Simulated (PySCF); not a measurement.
Two species compared at the same levels of theory.

First species: C₄H₁₀OSi.
Numbering: `[CH3:1][CH2:2][O:3][C@H:4]1[CH2:5][SiH2:6]1` (hydrogens: H7, H8, H9 on C1; H10, H11 on C2; H12 on C4; H13, H14 on C5; H15, H16 on Si6)

Geometry (GFN2-xTB, Å), atoms numbered from 1 in this order:
```
atom  x, y, z in Å
C1     2.5388   -0.4186    0.5004
C2     1.3530    0.0834   -0.3069
O3     0.2108   -0.6588    0.0473
C4    -0.9514   -0.2167   -0.5914
C5    -2.2451   -0.6454    0.0911
Si6   -1.9399    1.2111    0.1774
H7     2.3393   -0.2999    1.5619
H8     3.4320    0.1414    0.2376
H9     2.7040   -1.4730    0.2966
H10    1.1713    1.1539   -0.1074
H11    1.5499   -0.0247   -1.3861
H12   -0.9079   -0.3460   -1.6749
H13   -2.0944   -1.2478    0.9753
H14   -3.0031   -1.0609   -0.5576
H15   -2.7041    2.0665   -0.7108
H16   -1.4609    1.7445    1.4361
```

Second species: C5H6O2S2.
SMILES: `c1(cccs1)S(C)(=O)=O`

Levels: PBE0/def2-SVPD for dipole moment, HOMO energy, LUMO energy, HOMO–LUMO gap, static isotropic polarisability and electronic spatial extent ⟨r²⟩ about the centre of nuclear charge; TDDFT PBE0/def2-SVPD for lowest singlet excitation; TDA PBE0/def2-SVPD for lowest triplet excitation (Tamm–Dancoff); GFN2-xTB for rotational constant A and rotational constant C. Geometries: GFN2-xTB. Each structure is a single optimised conformer of the isolated species, non-relativistic unless stated; the electronic structure was computed with PySCF and density fitting.

The conformers computed, where there is a choice (atom-mapped SMILES and torsion angles):
- `[CH3:1][CH2:2][O:3][C@H:4]1[CH2:5][SiH2:6]1`: C1–C2–O3–C4 177°, C2–O3–C4–C5 -160°
- `[CH3:1][S:2](=[O:3])(=[O:4])[c:5]1[cH:6][cH:7][cH:8][s:9]1`: C1–S2–C5–C6 116°

Values for the first species:

```
Dipole moment                                                     : 1.03 D
HOMO energy                                                       : -6.34 eV
LUMO energy                                                       : 0.16 eV
HOMO–LUMO gap                                                     : 6.50 eV
Lowest singlet excitation                                         : 5.64 eV
Lowest triplet excitation (Tamm–Dancoff)                          : 4.40 eV
Static isotropic polarisability                                   : 82.8 au
Electronic spatial extent ⟨r²⟩ about the centre of nuclear charge : 958 bohr²
Rotational constant A                                             : 6.763 GHz
Rotational constant C                                             : 1.323 GHz
```

Problem. Estimate the same properties for the second species, and the change in each.

Solution. 
```
                                                         property      first      second  second less first
                                                    dipole moment     1.03 D      5.04 D            +4.01 D
                                                      HOMO energy   -6.34 eV    -7.74 eV           -1.40 eV
                                                      LUMO energy    0.16 eV    -1.53 eV           -1.69 eV
                                                    HOMO–LUMO gap    6.50 eV     6.21 eV           -0.29 eV
                                        lowest singlet excitation    5.64 eV     5.48 eV           -0.16 eV
                         lowest triplet excitation (Tamm–Dancoff)    4.40 eV     3.69 eV           -0.71 eV
                                  static isotropic polarisability    82.8 au     99.8 au           +17.0 au
electronic spatial extent ⟨r²⟩ about the centre of nuclear charge  958 bohr²  1491 bohr²         +533 bohr²
                                            rotational constant A  6.763 GHz   2.484 GHz         -4.279 GHz
                                            rotational constant C  1.323 GHz   0.796 GHz         -0.527 GHz
```

On the first: The 8 singlets span 5.64 to 7.24 eV, and their oscillator strengths add up to 0.28. The dipole matches unit charges of opposite sign 0.21 Å apart (1 e·Å = 4.8032 D).

On the second: S1 lies 0.73 eV below the HOMO–LUMO gap; its leading configuration is HOMO→LUMO, weight 0.82. The vertical singlet–triplet gap S1 − T1 is 1.79 eV (TDDFT singlet less Tamm–Dancoff triplet; S1: HOMO→LUMO, weight 0.82; T1: HOMO→LUMO, weight 0.91).

Cost: of two timed runs behind this (TDDFT PBE0/def2-SVPD; inputs of 15 to 16 atoms), the shorter took 34 s of wall time and the longer 67 s, on one thread of Arm Neoverse V2 (where recorded). Some hosts were shared with other jobs, which can slow a run.
